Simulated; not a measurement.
Computed with an electronic-structure code on PBE0-D4/def2-TZVP structures; ΔE is electronic, products minus reactants. CCSD(T)/CBS is the MP2 limit (def2-TZVPP, def2-QZVPP) plus CCSD(T) − MP2 in def2-TZVPP, frozen cores. Functionals use def2-TZVPP. For Ge outer-core shells are correlated without core-valence functions, which leaves a few kJ/mol of doubt a bond. Scalar relativity is left out up to krypton. Each species was taken in one conformer, which may not be the lowest.

Reaction (redistribution): `[F][GeH]1[CH2][O]1` + `CO[SiH](N)[SiH3]` → `[SiH3][GeH]1[CH2][O]1` + `CO[SiH](N)F`

CCSD(T)/CBS gives -149.9 kJ/mol.

Another level gave -144.6 kJ/mol. Which?
A. ωB97M-V/def2-TZVPP
B. ωB97X-V/def2-TZVPP
C. PBE-D4/def2-TZVPP
D. MP2/def2-TZVPP

A. ωB97M-V -144.6, ωB97X-V -136.0, MP2/def2-TZVPP -149.8, PBE-D4 -131.0 kJ/mol.

Largest T1 diagnostic among the species: 0.015.

The D4 term adds +3.9 kJ/mol with B3LYP and +2.4 kJ/mol with PBE0; it sums over pairs of atoms, weighted by their polarisabilities, and B3LYP, whose exchange is more repulsive, gets the larger term. From PBE to PBE0 (25 % exact exchange), in def2-TZVPP and without D4, ΔE moves by −7.5 kJ/mol.

B3LYP here is the variant with VWN-RPA as its local correlation; programs differ in this.

CCSD(T)/CBS has its own doubt, a few kJ/mol and more with outer-core shells, so smaller differences from it don't rank the levels.

Wall times of runs on species here (7 to 14 atoms): PBE-D4/def2-TZVPP single point (4 runs), 2 to 3.3 s each on 2 to 4 threads, plus one NVIDIA H100 GPU for one of the runs; PBE0-D4/def2-TZVP vibrational analysis (2 runs), 87 s to 1.8 min each on 2 to 4 threads. They ran on various AMD EPYC and Arm Neoverse processors (where recorded). Some hosts and some GPUs were shared, so the times are rough. The program was a development build.
